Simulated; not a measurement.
Start from `C[C@@H]1[O][Ge@@H]1[OH]` and change one atom or group to get `[OH][GeH]1[CH2][O]1`.

PBE0-D4/def2-TZVP geometries, multiplicity 1. Each molecule was computed in one conformer, which needn't be the lowest.

Scalar relativity is left out up to krypton.

```json
{"property": "HOMO energy (ωB97M-V/def2-TZVPP) / eV", "`C[C@@H]1[O][Ge@@H]1[OH]`": "-9.07"}
{"property": "HOMO energy (PBE0/def2-TZVPP) / eV", "`C[C@@H]1[O][Ge@@H]1[OH]`": "-6.88"}
{"property": "LUMO energy (PBE/def2-TZVPP) / eV", "`C[C@@H]1[O][Ge@@H]1[OH]`": "-1.36"}
{"property": "HOMO energy (PBE/def2-TZVPP) / eV", "`C[C@@H]1[O][Ge@@H]1[OH]`": "-5.66"}
{"property": "size of the dipole moment (ωB97M-V/def2-TZVPP) / D", "`C[C@@H]1[O][Ge@@H]1[OH]`": "1.97"}
{"property": "LUMO energy (PBE0/def2-TZVPP) / eV", "`C[C@@H]1[O][Ge@@H]1[OH]`": "-0.47"}
```

Task: What does the change do to each property? (An estimate is asked.)

Result: The calculation gave: 
```tsv
property	`[OH][GeH]1[CH2][O]1`	shift
HOMO energy (ωB97M-V/def2-TZVPP) / eV	-9.43	-0.36
HOMO energy (PBE0/def2-TZVPP) / eV	-7.22	-0.34
LUMO energy (PBE/def2-TZVPP) / eV	-1.35	0.01
HOMO energy (PBE/def2-TZVPP) / eV	-6.00	-0.34
size of the dipole moment (ωB97M-V/def2-TZVPP) / D	2.40	0.43
LUMO energy (PBE0/def2-TZVPP) / eV	-0.44	0.03
```

Dipoles are sizes alone; their direction can turn.

Positive LUMOs are unbound, so they and the gaps depend on the basis.

Wall-clock times of runs on species here (8 to 11 atoms): PBE0-D4/def2-TZVPP single point (2 runs), 3.1 to 3.9 s each on 2 to 4 threads; wB97M-V/def2-TZVPP single point (2 runs), 12 to 13 s each on 2 to 4 threads; PBE0-D4/def2-TZVP relaxation (2 runs), 68 to 81 s each on 2 to 4 threads; PBE0-D4/def2-TZVP vibrational analysis, 2.4 min on 2 threads. The processor was Arm Neoverse V2. The hosts were shared with other jobs. The program was a development build.
